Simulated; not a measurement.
Harmonic frequencies (cm⁻¹) at PBE0-D4/def2-TZVP from the program: 70, 178, 195, 272, 379, 449, 572, 587, 772, 866, 936, 1111, 1150, 1213, 1257, 1350, 1376, 1440, 1814, 3074, 3260.

Each molecule was computed in one conformer, which needn't be the lowest.

Q: Which molecule is it?
A. `FC1(F)CC1(F)F`
B. `F/C=C(\F)C(F)F`
C. `C=C(F)C(F)(F)F`
D. `COC(F)F`

A: B.

Wall-clock times of runs on species here: PBE0-D4/def2-TZVP vibrational analysis (4 runs), 47 s to 2.6 min each. They ran on 2 to 4 threads of AMD EPYC 7R13 or Arm Neoverse V1 (where recorded), plus one NVIDIA H100 GPU for one of the runs. Some shared hosts and GPUs; development build.
